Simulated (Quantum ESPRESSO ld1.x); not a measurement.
Fr IV, 84 electrons, occupied as [Hg] 6p4. All-electron calculation, Dirac Kohn-Sham, PBE, spin-unpolarised, spherical densities, point nucleus; open shells fill j = l - 1/2 first. Program: ld1.x of Quantum ESPRESSO 7.5.

Normalised radial functions P(r) = r R(r) (large component), r in bohr:

| r | 5d5/2 |
|---|---|
| 0.0019 | 0.0001 |
| 0.00295 | 0.0002 |
| 0.004617 | 0.0008 |
| 0.007227 | 0.0028 |
| 0.01131 | 0.0091 |
| 0.0177 | 0.0284 |
| 0.02749 | 0.0784 |
| 0.04303 | 0.1887 |
| 0.06735 | 0.3508 |
| 0.1054 | 0.4030 |
| 0.1637 | 0.0576 |
| 0.2562 | -0.5277 |
| 0.401 | -0.3588 |
| 0.6276 | 0.6755 |
| 0.9744 | 1.1185 |
| 1.525 | 0.6026 |
| 2.387 | 0.1250 |
| 3.736 | 0.0074 |
| 5.801 | 0.0001 |

5d5/2: eigenvalue -82.442 eV, 2 radial nodes at r = 0.171, 0.476 bohr, <r> = 1.04 bohr, 90 % of the charge inside 1.54 bohr.

Run time: the run behind this took 1.4 s (wall time) on one thread (processor not recorded).
